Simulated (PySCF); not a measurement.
All of these have the formula C5H9NSi. Method: TDDFT CAM-B3LYP/def2-SVPD, vertical, gas phase, core orbitals frozen in the response (PySCF 2.14.0, density-fitted response routines). Geometries: GFN2-xTB; one conformer of each isolated species. Triplets are in the Tamm–Dancoff approximation. 'Strongest' means the level of largest summed f among the lowest 8 singlets; it needn't be the same kind of state in each.

Problem. Rank by computed energy of the strongest computed level, highest first.
A. `C(/C(=C)[SiH3])=N\C=C`
B. `C=CC(=C)/C=N/[SiH3]`
C. `C=C[Si@H](N)C1C=C1`
D. `C=C(C#N)[C@H](C)[SiH3]`

Solution. C (7.13 eV), B (6.48 eV), D (5.95 eV), A (5.04 eV).

```json
{"SMILES": "C=C[Si@H](N)C1C=C1", "strongest (eV)": "7.13", "first f ≥ 0.01 (nm)": "225", "HOMO (eV)": "-7.93", "f (strongest)": "0.10", "α (au)": "87.8", "S1 mainly": "H→L (72%)"}
{"SMILES": "C=CC(=C)/C=N/[SiH3]", "strongest (eV)": "6.48", "first f ≥ 0.01 (nm)": "243", "HOMO (eV)": "-8.15", "f (strongest)": "0.46", "α (au)": "100.6", "S1 mainly": "H-1→L (58%)"}
{"SMILES": "C=C(C#N)[C@H](C)[SiH3]", "strongest (eV)": "5.95", "first f ≥ 0.01 (nm)": "208", "HOMO (eV)": "-9.02", "f (strongest)": "0.27", "α (au)": "90.0", "S1 mainly": "H→L (94%)"}
{"SMILES": "C=C/N=C/C(=C)[SiH3]", "strongest (eV)": "5.04", "first f ≥ 0.01 (nm)": "246", "HOMO (eV)": "-8.09", "f (strongest)": "0.86", "α (au)": "108.0", "S1 mainly": "H-1→L (95%)"}
```

H and L stand for HOMO and LUMO.

Timing: 4 timed runs behind this (TDDFT CAM-B3LYP/def2-SVPD; inputs of 16 atoms) took 48 to 91 s of wall time each, on one thread of Arm Neoverse V2 or Intel Xeon at 2.5 GHz (where recorded). Some hosts were shared, so the times are rough.
